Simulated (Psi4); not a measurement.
Someone meant to run HF/cc-pVDZ (Psi4 1.11) on sulfur tetrafluoride (F$_{4}$S), singlet, at a GFN2-xTB geometry.

Input for Psi4:
```
memory 2 GB

molecule mol {
0 1
F    -0.44128091    2.58986661   -0.35604891
S    -0.44415724   -0.36071737    0.43064851
F    -2.25812819   -0.96999321   -2.12976721
F     1.50348855    0.35712103    2.86145501
F     1.98553341   -1.33571910   -1.14123628
}

set basis cc-pvdz
set reference rhf

energy('scf')
print_variables()
```

It wrote (shortened):

```
   => Loading Basis Set <=

    Name: CC-PVDZ
    Role: ORBITAL
    Keyword: BASIS

         ---------------------------------------------------------
                                   SCF
               by Justin Turney, Rob Parrish, Andy Simmonett
                          and Daniel G. A. Smith
                              RHF Reference
         ---------------------------------------------------------

  ==> Geometry <==

    Molecular point group: c1
    Full point group: C1

    Geometry (in Angstrom), charge = 0, multiplicity = 1:

       Center              X                  Y                   Z               Mass
    ------------   -----------------  -----------------  -----------------  -----------------
         F           -0.448697679278     2.583843160630    -0.348857707803    18.998403162730
         S           -0.451574009278    -0.366740819370     0.437839712197    31.972071174400
         F           -2.265544959278    -0.976016659370    -2.122576007803    18.998403162730
         F            1.496071780722     0.351097580630     2.868646212197    18.998403162730
         F            1.978116640722    -1.341742549370    -1.134045077803    18.998403162730

  Running in c1 symmetry.

  Rotational constants: A =      0.05666  B =      0.03533  C =      0.02829 [cm^-1]
  Rotational constants: A =   1698.63457  B =   1059.22098  C =    847.98722 [MHz]
  Nuclear repulsion =  152.662249339303344

  Charge       = 0
  Multiplicity = 1
  Electrons    = 52
  Nalpha       = 26
  Nbeta        = 26

  ==> Algorithm <==

  SCF Algorithm Type is DF.
  DIIS enabled.
  MOM disabled.
  Fractional occupation disabled.
  Guess Type is SAD.
  Energy threshold   = 1.00e-06
  Density threshold  = 1.00e-06
  Integral threshold = 1.00e-12

  ==> Primary Basis <==

  Basis Set: CC-PVDZ
    Blend: CC-PVDZ
    Number of shells: 32
    Number of basis functions: 74
    Number of Cartesian functions: 79
    Spherical Harmonics?: true
    Max angular momentum: 2

   => Loading Basis Set <=

    Name: (CC-PVDZ AUX)
    Role: JKFIT
    Keyword: DF_BASIS_SCF

  ==> Integral Setup <==

  SCF_SUBTYPE=INCORE selected. In-core MEM_DF algorithm will be used.
  Using in-core AOs.

  ==> MemDFJK: Density-Fitted J/K Matrices <==

    J tasked:                   Yes
    K tasked:                   Yes
    wK tasked:                   No
    Algorithm:                 Core
    Schwarz Cutoff:           1E-12
    Mask sparsity (%):      24.8356
[...]
   @DF-RHF iter  26:  -794.18650017538562   -5.13368e-05   1.69954e-05 DIIS
   @DF-RHF iter  27:  -794.18650898057763   -8.80519e-06   8.68496e-06 DIIS
   @DF-RHF iter  28:  -794.18651247130731   -3.49073e-06   8.74340e-06 DIIS
   @DF-RHF iter  29:  -794.18651564059280   -3.16929e-06   1.14156e-05 DIIS
   @DF-RHF iter  30:  -794.18651317947558    2.46112e-06   1.57220e-05 DIIS
   @DF-RHF iter  31:  -794.18650107109124    1.21084e-05   4.21045e-06 DIIS
   @DF-RHF iter  32:  -794.18650043327523    6.37816e-07   2.83626e-06 DIIS
   @DF-RHF iter  33:  -794.18650046419987   -3.09246e-08   1.58604e-06 DIIS
   @DF-RHF iter  34:  -794.18650047233871   -8.13884e-09   1.10620e-06 DIIS
   @DF-RHF iter  35:  -794.18650048043412   -8.09541e-09   4.04723e-07 DIIS
  Energy and wave function converged.

  ==> Post-Iterations <==

    Orbital Energies [Eh]
    ---------------------

    Doubly Occupied:

[...]
    Virtual:

[...]
    Final Occupation by Irrep:
              A
    DOCC [    26 ]
    NA   [    26 ]
    NB   [    26 ]

  @DF-RHF Final Energy:  -794.18650048043412

   => Energetics <=

    Nuclear Repulsion Energy =            152.6622493393033437
    One-Electron Energy =               -1409.2834181900254862
    Two-Electron Energy =                 462.4346683702880227
    Total Energy =                       -794.1865004804341197

Computation Completed

Properties will be evaluated at   0.000000,   0.000000,   0.000000 [a0]

Properties computed using the SCF density matrix

 Multipole Moments:

 ------------------------------------------------------------------------------------
     Multipole            Electronic (a.u.)      Nuclear  (a.u.)        Total (a.u.)
 ------------------------------------------------------------------------------------

 L = 1.  Multiply by 2.5417464519 to convert [e a0] to [Debye]
 Dipole X            :          0.3849794           -0.7288146           -0.3438352
 Dipole Y            :          0.3126248           -0.5918987           -0.2792740
 Dipole Z            :         -0.3729683            0.7066483            0.3336799
 Magnitude           :                                                    0.5545799

 ------------------------------------------------------------------------------------

  Variable Map:
  ----------------------------------------------------------------------------
[...]
  Array Variable Map:
  ----------------------------------------------------------------------------
[...]
[...]
```

Problem. Why isn't this the intended calculation, and what should change?

Solution. Coordinates in bohr were typed where the program reads ångström. The run ends without an error, but with the wrong result: -794.18650 Eh against -795.14923 Eh for the correct input (604.1 kcal/mol). Signs: nuclear repulsion 152.66 Eh in place of 288.49 Eh. Mend: convert the coordinates to ångström or declare the unit.
```diff
 0 1
-F    -0.44128091    2.58986661   -0.35604891
-S    -0.44415724   -0.36071737    0.43064851
-F    -2.25812819   -0.96999321   -2.12976721
-F     1.50348855    0.35712103    2.86145501
-F     1.98553341   -1.33571910   -1.14123628
+  F    -0.233516    1.370498   -0.188413
+  S    -0.235038   -0.190883    0.227889
+  F    -1.194950   -0.513298   -1.127024
+  F     0.795612    0.188980    1.514217
+  F     1.050699   -0.706832   -0.603916
 }
```
